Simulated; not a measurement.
Results at the PBE0-D4/def2-TZVP geometry: HOMO energy (B3LYP/def2-TZVPP) -7.90 eV; HOMO energy (ωB97M-V/def2-TZVPP) -10.34 eV; HOMO–LUMO gap (PBE/def2-TZVPP) 6.97 eV.

(1) Which molecule gave them?
A. `C1CCC2(CC1)CCCC2`
B. `Cc1ncc[nH]1`
C. `CN(C)CCCN`
D. `N#[As]`

Results:

(1) A. The others give `N#[As]`: -8.55, -11.06, 4.01; `Cc1ncc[nH]1`: -6.18, -8.52, 5.16; `CN(C)CCCN`: -5.82, -8.35, 4.95.

B3LYP here is the variant with VWN-RPA as its local correlation; programs differ in this.

Wall-clock times of runs on species here: PBE0-D4/def2-TZVP vibrational analysis (2 runs), 9.5 s to 3.1 min each. They ran on 2 to 4 threads of AMD EPYC 7R13 or Arm Neoverse V1. Shared hosts; development build.
